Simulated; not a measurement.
Born–Oppenheimer molecular dynamics of BClH₄O₂ (8 atoms, charge 0, multiplicity 1). It starts at the highest image of a converged band, a first-order saddle point between two minima.

Theory: RKS PBE0-D4/6-31G* in the program.

* ensemble: NVE (velocity Verlet)
* time step: 0.5 fs
* steps asked: 200
* starting velocities drawn for: 300 K
* seed: 10388

First frame:

```xyz
8
Properties=species:S:1:pos:R:3
B -0.194 0.260 -0.037
Cl 0.058 -0.138 2.325
H 0.854 -0.185 -0.374
O -1.420 -0.099 -0.477
H -1.432 -0.981 -0.866
O -0.191 1.683 0.433
H -1.107 2.016 0.398
H -0.016 1.313 1.486
```

(1) What does the run give?

(2) What happens to the structure?

(3) How do temperature and energy run in time?

Results:

(1) The run went to its last step.

```json
{
 "steps done": "200",
 "time covered": "100 fs",
 "mean temperature over the second half": "569 K",
 "spread of the potential energy over the second half": "13.8 meV per atom",
 "mean potential energy of the second half above the start": "-26.0 meV per atom"
}
```

The conserved energy stayed within 0.087 meV per atom of its start (net change -0.0066 meV per atom), so the integration is sound. The kinetic energy rose, since the run started high on the potential surface and went downhill. It ends in pieces (BClH2O + H2O), so much of that is their flight and rotation, not heat. A run of 0.1 ps of so small a system gives no equilibrium averages. The orbitals stay closed-shell, which can raise the energy where a bond breaks towards radicals; this wasn't checked here.

(2) Between its relaxed ends the band would form Cl2–H8 and break B1–Cl2, O6–H8. These pairs go: Cl2–H8 1.68 → 3.05 Å, B1–Cl2 2.41 → 1.80 Å, O6–H8 1.13 → 0.94 Å. In the last frame they stand as before the step (other bonds may differ from the relaxed reactants and products). Also parted: B1–O6 1.50 → 2.22 Å. It ends as BClH2O + H2O. Pairs count as bonded within 1.25 times the sum of covalent radii (0.12 Å more for H–H). This is one draw of velocities; another would differ in detail.

(3) 
```
time (fs)  T (K)  potential energy less start (eV)  conserved less start (meV/atom)
      0.0    300                             0.000                             0.00
      8.0    183                             0.091                             0.04
     16.0    335                            -0.027                             0.01
     24.0    464                            -0.127                             0.05
     32.0    650                            -0.271                             0.01
     40.0    558                            -0.200                            -0.04
     48.0    553                            -0.197                            -0.04
     56.0    684                            -0.298                            -0.01
     64.0    466                            -0.129                             0.05
     72.0    373                            -0.057                             0.01
     80.0    430                            -0.101                             0.00
     88.0    728                            -0.332                            -0.01
     96.0    722                            -0.327                             0.01
```

The run took 9.4 min on 1 thread of Arm Neoverse V1, with other jobs on the host, peak memory 0.13 GiB.
